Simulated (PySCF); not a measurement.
# La(III) with different ligands

Computed with PySCF 2.14.0, PBE0, def2-SVP on the ligands, density fitting, scalar-relativistic core potentials, no spin-orbit coupling, vacuum. The metal has lcecp-1-SVP with ECP46. Each complex is relaxed within the symmetry of a template of the same shape. Distances are means of the shortest metal–ligand contacts, charges and spins Mulliken's; removal energies are rigid, with the ligand's formal charge and no counterpoise, so too large; for an anion taken off a cation in vacuum most of it is the attraction of opposite charges, and multiply charged cations can part far more cheaply with an electron moved from ligand to metal. lcecp potentials hold a fixed number of 4f electrons in the core, out of states, spins and gaps. Ligands: MeCN acetonitrile.

```csv
complex,point group,M–first ligand (Å),charge on M (e),removal of one first-named ligand (eV),"strongest infrared band, degenerate modes summed (cm⁻¹)",unstable modes (below −25 cm⁻¹)
[La(HCN)]3+,C∞v,2.368,2.58,4.95,2155,0
[La(NH3)]3+,C3v,2.478,2.53,4.97,3332,0
[La(PH3)]3+,C3v,3.064,2.36,4.80,–,0
[La(MeCN)]3+,C3v,2.276,2.43,6.58,–,0
[La(H2O)]3+,C2v,2.329,2.62,4.46,3458,0
```

Question: A further member has point group C2v, M–first ligand (Å) 2.215, charge on M (e) 2.52, removal of one first-named ligand (eV) 5.53, strongest infrared band, degenerate modes summed (cm⁻¹) 1576, unstable modes (below −25 cm⁻¹) 0. Which complex is it?

Answer: [La(H2CO)]3+. The answer isn't unique; the calculation gave this one.

One start shape was tried for each, so a minimum needn't be the lowest isomer.

Cost: 24 timed runs behind this (inputs of 4 to 7 atoms) needed 0.1 to 56 s of wall time each (median 6.9 s), on 2 threads of various AMD EPYC, Arm Neoverse and Intel Xeon processors. The hosts were shared with other jobs.
